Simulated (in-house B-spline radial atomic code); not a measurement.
Radial electron density of Cm III (Cm2+), [Rn] 5f8. Method: scalar-relativistic (X2C) wB97X, spin-polarised, spherical fractional occupations, Fermi nucleus of rms radius 5.81532 fm. Calculated with an all-electron radial atomic-structure program (B-spline basis).

Caution: exact exchange at fractional occupations of open shells leaves self-interaction of up to several eV.

One-electron X2C: radii and densities carry no picture-change correction, so inner-shell <1/r> comes out high (for 1s by about 2 % at Z = 33, 5 % at 54, 10 % at 75, 30 % at 118) and <r> low.

Columns: r (bohr), 4πr²n(r) (electrons per bohr), bar.

```
0.000208    8.295 ##
0.000259    10.82 ##
0.000323    14.02 ###
0.000401    17.95 ####
0.000499    22.89 #####
0.000621    29.01 #######
0.000773    36.51 ########
0.000962    45.59 ##########
  0.0012    56.53 #############
 0.00149       69 ################
 0.00185    83.09 ###################
 0.00231    98.83 #######################
 0.00287    114.7 ##########################
 0.00357    129.8 ##############################
 0.00444    142.4 #################################
 0.00553    150.5 ###################################
 0.00688    152.2 ###################################
 0.00855    147.1 ##################################
  0.0106    136.9 ###############################
  0.0132    126.2 #############################
  0.0165    122.3 ############################
  0.0205    131.9 ##############################
  0.0255    154.9 ####################################
  0.0317    180.6 #########################################
  0.0395    191.5 ############################################
  0.0491    178.1 #########################################
  0.0612      155 ####################################
  0.0761    152.3 ###################################
  0.0947    174.5 ########################################
   0.118    183.8 ##########################################
   0.147    151.8 ###################################
   0.182    118.1 ###########################
   0.227    124.1 #############################
   0.282    135.5 ###############################
   0.351    105.2 ########################
   0.437       62 ##############
   0.544    46.31 ###########
   0.677    43.24 ##########
   0.842    32.98 ########
    1.05     21.6 #####
     1.3    14.99 ###
    1.62    9.834 ##
    2.02    5.105 #
    2.51    1.962 
    3.12   0.5152 
    3.89  0.09137 
    4.84  0.01291 
    6.02 0.001569
```

On this grid the curve has 4 maxima, near 0.00688, 0.0395, 0.118, 0.282 bohr.

The 6p up radial function P(r) = rR(r), positive near the nucleus:

| r (bohr) | P |
| --- | --- |
| 0.000323 | 0.0009231 |
| 0.000499 | 0.001619 |
| 0.000773 | 0.002878 |
| 0.0012 | 0.005203 |
| 0.00185 | 0.009436 |
| 0.00287 | 0.01737 |
| 0.00444 | 0.03168 |
| 0.00688 | 0.0565 |
| 0.0106 | 0.09478 |
| 0.0165 | 0.1445 |
| 0.0255 | 0.1778 |
| 0.0395 | 0.1324 |
| 0.0612 | -0.0464 |
| 0.0947 | -0.231 |
| 0.147 | -0.07251 |
| 0.227 | 0.3077 |
| 0.351 | 0.05443 |
| 0.544 | -0.4844 |
| 0.842 | 0.06826 |
| 1.3 | 0.8651 |
| 2.02 | 0.7037 |
| 3.12 | 0.2126 |
| 4.84 | 0.02042 |

Cost: the run behind this took 3.5 s of wall time on one thread (processor not recorded).
